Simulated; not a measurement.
Reactions of Br2GaH (`[Br][GaH][Br]`).

Computed with an electronic-structure code on PBE0-D4/def2-TZVP structures; ΔE is electronic, products minus reactants. CCSD(T)/CBS is the MP2 limit (def2-TZVPP, def2-QZVPP) plus CCSD(T) − MP2 in def2-TZVPP, frozen cores. This one scheme is used for every species, atoms too. DFT in def2-TZVPP. No spin–orbit coupling; open shells (•) take unrestricted orbitals. Spin–orbit coupling would lower the free atoms: clearly for Br, Ga. Elements past krypton have def2 core potentials. For Br, Ga, Sb, Sn outer-core shells are correlated without core-valence functions, so the limit isn't a true one: a few kJ/mol of doubt a bond, and 10 to 20 or more in all where bonds break to atoms. Scalar relativity is left out up to krypton. One conformer a species, not always the lowest.

```tsv
reaction	MP2/CBS(def2) (kJ/mol)	B2PLYP (kJ/mol)	PBE0-D4 (kJ/mol)
`[Br][GaH][Br]` + NH₃ → `[NH2][GaH][Br]` + HBr	80	81	87
`[Br][GaH][Br]` + `O[SiH2][SnH2][Cl]` → `[OH][Ga]([Br])[Br]` + `[SiH3][SnH2][Cl]`	30	28	31
`[Br][GaH][Br]` + `O[SiH](Cl)Cl` → `[Cl][GaH][Br]` + `O[SiH](Cl)Br`	16	18	17
`[Br][GaH][Br]` + `COB(F)OC` → `[F][GaH][Br]` + `COB(Br)OC`	96	104	106
`[Br][GaH][Br]` + `O[SiH2][SiH2]Br` → `[Br][Ga]([Br])[Br]` + `O[SiH2][SiH3]`	-20	-27	-23
`[Br][GaH][Br]` + H–F → `[F][GaH][Br]` + HBr	52	36	48
`[Br][GaH][Br]` + `[CH3][Sb]([NH2])[SiH3]` → `[CH3][Ga]([Br])[Br]` + `[NH2][SbH][SiH3]`	-17	-21	-21
`[Br][GaH][Br]` + H₂O → `[OH][GaH][Br]` + HBr	68	60	70
`[Br][GaH][Br]` → 2 Br• + Ga• + H•	985	913	934
```

Problem. Give the CCSD(T)/CBS values in the same order. (An estimate is asked.)

Solution. The calculation gave: 79, 29, 16, 102, -22, 47, -19, 66, 954 kJ/mol.

Largest T1 diagnostic: 0.014, for `[NH2][SbH][SiH3]`.

Wall times of runs on species here (2 to 12 atoms): PBE0-D4/def2-TZVPP single point (22 runs), 0.15 to 8.5 s each on 2 to 4 threads, plus one NVIDIA H100 GPU for one of the runs; PBE0-D4/def2-TZVP vibrational analysis (19 runs), 0.8 s to 4.4 min each on 2 to 4 threads, plus one NVIDIA H100 GPU for one of the runs. They ran on various AMD EPYC, Arm Neoverse and Intel Xeon processors (where recorded). Some hosts and some GPUs were shared, so the times are rough. The program was a development build.
